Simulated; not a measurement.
Fr, configuration [Rn] 7s1.

All-electron calculation, scalar-relativistic Kohn-Sham, PBEsol, spin-polarised, spherical densities, finite nucleus; open shells are filled with parallel spins first (spin-orbit coupling, left out, can overturn this in heavy ions); Fermi nuclear charge, rms radius 5.6951 fm; hard spherical wall at 2 bohr. Program: a radial shooting solver on a logarithmic mesh with Libxc functionals.

Energy parts (Ry):
| part | energy |
|---|---|
| total | -48421.9186 |
| kinetic | 55989.8686 |
| electron-nucleus | -122440.5378 |
| Hartree | 18883.8152 |
| exchange-correlation | -855.0646 |

Orbitals (lengths in bohr, moments of r in powers of bohr; <r^-3> diverges for s and p1/2; r(max) is where P^2 peaks; r(90%) holds 90 % of the orbital's charge):
orbital,occ.,eigenvalue (Ry),r(max),<1/r>,<r^-3>,r(90%)
1s up,1,-7435.922,0.008958,111.3,-,0.0273
1s down,1,-7435.906,0.008958,111.3,-,0.0273
2s up,1,-1354.598,0.05255,26.20,-,0.0970
2s down,1,-1354.589,0.05255,26.20,-,0.0970
2p up,3,-1144.650,0.04427,22.50,37560,0.0935
2p down,3,-1144.641,0.04427,22.50,37560,0.0935
3s up,1,-328.9459,0.1484,9.691,-,0.236
3s down,1,-328.9363,0.1484,9.690,-,0.236
3p up,3,-269.7546,0.1498,8.634,8908,0.245
3p down,3,-269.7450,0.1498,8.634,8908,0.245
3d up,5,-213.7485,0.1222,8.060,1038,0.230
3d down,5,-213.7392,0.1222,8.060,1038,0.230
4s up,1,-74.55062,0.3320,4.199,-,0.502
4s down,1,-74.53647,0.3320,4.200,-,0.502
4p up,3,-55.20645,0.3524,3.737,2258,0.544
4p down,3,-55.19121,0.3524,3.737,2258,0.544
4d up,5,-34.19381,0.3568,3.366,235.7,0.584
4d down,5,-34.17719,0.3568,3.367,235.7,0.584
4f up,7,-11.37438,0.3154,2.994,50.20,0.632
4f down,7,-11.35719,0.3154,2.994,50.21,0.631
5s up,1,-10.54510,0.7118,1.794,-,1.09
5s down,1,-10.51775,0.7119,1.794,-,1.09
5p up,3,-5.07217,0.7980,1.534,446.1,1.25
5p down,3,-5.04196,0.7975,1.535,446.6,1.25
5d up,5,1.01684,0.9416,1.263,36.45,1.44
5d down,5,1.05161,0.9402,1.264,36.50,1.44
6s up,1,4.57169,1.391,1.088,-,1.66
6s down,1,4.60981,1.389,1.088,-,1.66
6p up,3,7.51284,1.464,1.120,300.2,1.69
6p down,3,7.55099,1.462,1.120,300.2,1.69
6d up,0,11.95385,1.535,1.198,44.16,1.71
6d down,0,11.99649,1.533,1.199,44.25,1.71
7s up,1,20.89144,1.666,1.297,-,1.77
7s down,0,20.97561,1.665,1.297,-,1.77
7p up,0,24.80502,1.687,1.318,475.8,1.77
7p down,0,24.88563,1.687,1.316,474.7,1.77

The highest occupied level is 7s up at 284.24 eV. The configuration is held as typed, so some empty levels lie below it. The pressure on the wall is 40700 GPa. The spin density at the nucleus is 2800 e/bohr^3 (1s 8, 2s 2, 3s 1, 4s -0, 5s -1, 6s 2, 7s 2789). Spin moment in Bohr magnetons: 1. The electron density at the nucleus is 4.457e+06 e/bohr^3 (large components only).

The calculation behind this took 0.4 s of wall time on one thread (processor not recorded).
